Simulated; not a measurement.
Isoelectronic series with 39 electrons, each ion in its NIST ground configuration. Method: scalar-relativistic Kohn-Sham, SCAN, spin-polarised, spherical densities, finite nucleus; open shells are filled with parallel spins first (spin-orbit coupling, left out, can overturn this in heavy ions); meta-GGA in the generalised Kohn-Sham scheme; Fermi nuclear charge, rms radius of each element as measured or else 0.836 A^(1/3) + 0.57 fm; computed with a radial shooting solver on a logarithmic mesh with Libxc functionals. Total energies (hartree) and orbital eigenvalues (hartree):

| ion | configuration | E (hartree) | 4d up | 4p down | 4p up | 4s down |
|---|---|---|---|---|---|---|
| Th51+ | [Kr] 4d3 | -24540.2382 | -105.9322 | -117.4649 | -118.0341 | -130.1473 |
| Np54+ | [Kr] 4d3 | -26548.7610 | -117.4805 | -130.1102 | -130.7067 | -144.6629 |
| Cm57+ | [Kr] 4d3 | -28663.4425 | -129.6283 | -143.4473 | -144.0716 | -160.1488 |
| Es60+ | [Kr] 4d3 | -30890.7566 | -142.3784 | -157.4880 | -158.1402 | -176.6654 |
| No63+ | [Kr] 4d3 | -33237.0157 | -155.7345 | -172.2447 | -172.9252 | -194.2762 |
| Db66+ | [Kr] 4d3 | -35709.6897 | -169.7001 | -187.7307 | -188.4398 | -213.0556 |

Estimate the row of Hs69+ ([Kr] 4d3).

Answer. E (hartree) -38318.6751; 4d up -184.2788; 4p down -203.9596; 4p up -204.6978; 4s down -233.0976.

Time and hardware: 7 timed runs behind this needed 0.14 to 0.15 s of wall time each (median 0.15 s), on one thread (processor not recorded).
